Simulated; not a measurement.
The numbers below are computed, except where a source is named.
Q: All-electron atom: Cf11+ in [Hg] 5f5 6p2. Code: a radial shooting solver on a logarithmic mesh with Libxc functionals. Model: non-relativistic Kohn-Sham, LB94 model potential, spin-polarised, spherical densities, point nucleus; open shells are filled with parallel spins first (spin-orbit coupling, left out, can overturn this in heavy ions); relativity is left out, which matters for an element this heavy. Some entries of the table are withheld. Estimate them.

orbital,occ.,eigenvalue (eV),<1/r> (bohr^-1)
1s up,1,-114990.7,97.48
1s down,1,-114990.7,97.48
2s up,1,-20380.40,23.18
2s down,1,-20380.39,23.18
2p up,3,-19776.01,23.25
2p down,3,-19775.92,23.25
3s up,1,-5397.018,9.183
3s down,1,-5396.352,9.183
3p up,3,-5094.841,9.157
3p down,3,-5094.258,9.158
3d up,5,-4527.903,9.118
3d down,5,-4527.564,9.119
4s up,1,-1553.658,4.204
4s down,1,-1553.367,4.202
4p up,3,-1410.359,4.136
4p down,3,-1410.032,4.133
4d up,5,-1141.892,4.001
4d down,5,-1141.461,3.999
4f up,7,-767.6832,3.796
4f down,7,-767.0145,3.794
5s up,1,-485.3525,2.015
5s down,1,-483.9802,2.019
5p up,3,-427.1008,1.932
5p down,3,-425.6549,1.936
5d up,5,-323.2882,(1)
5d down,5,-321.7103,(2)
6s up,1,-202.3144,0.9946
6s down,1,-199.8358,0.9990
5f up,5,(3),1.417
5f down,0,(4),1.424
6p up,2,(5),0.9351
6p down,0,(6),0.9385

A: 
(1) 5d up <1/r> (bohr^-1): 1.753
(2) 5d down <1/r> (bohr^-1): 1.757
(3) 5f up eigenvalue (eV): -197.0767
(4) 5f down eigenvalue (eV): -195.2403
(5) 6p up eigenvalue (eV): -181.1247
(6) 6p down eigenvalue (eV): -178.5419

Run time: the run behind this took 0.31 s of wall time on one thread (processor not recorded).
